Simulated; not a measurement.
Isomers of C₃H₁₀Si₂, relaxed with PBE0-D4/def2-TZVP; electronic energies, one conformer each and not always the lowest. Functionals use def2-TZVPP; CBS adds triple-zeta CCSD(T) − MP2 to the MP2 limit of def2-TZVPP and def2-QZVPP.

Task: Order them by energy at frozen-core CCSD(T)/CBS, lowest first. (Best estimate.)
A. `[SiH3]/C=C/C[SiH3]`
B. `[SiH3]CC1C[SiH2]1`
C. `CC1([SiH3])C[SiH2]1`
D. `C[SiH]1C[SiH2]C1`
E. `CC=C([SiH3])[SiH3]`

Result: D (0.0 kcal/mol), E (32.8 kcal/mol), A (34.0 kcal/mol), C (41.9 kcal/mol), B (46.3 kcal/mol).

Task: How do MP2/CBS(def2), HF/CBS(def2), PBE0-D4, r2SCAN-D4 place them (kcal/mol, against `C[SiH]1C[SiH2]C1`)? (Best estimate.)

Result: the program gave:
```csv
isomer,MP2/CBS(def2),HF/CBS(def2),PBE0-D4,r2SCAN-D4
`[SiH3]CC1C[SiH2]1`,47.4,46.0,46.6,46.7
`[SiH3]/C=C/C[SiH3]`,37.4,25.0,37.7,36.4
`CC1([SiH3])C[SiH2]1`,42.3,43.0,42.7,42.9
`CC=C([SiH3])[SiH3]`,36.0,25.2,36.3,35.2
```

Wall times of runs on species here (15 atoms): PBE0-D4/def2-TZVPP single point (5 runs), 3.7 to 6 s each; CCSD(T)/def2-TZVPP single point (5 runs), 9.5 to 22 min each. They ran on 4 threads of AMD EPYC 7B13 or Arm Neoverse V1. The hosts were shared, so the times are rough. The program was a development build.
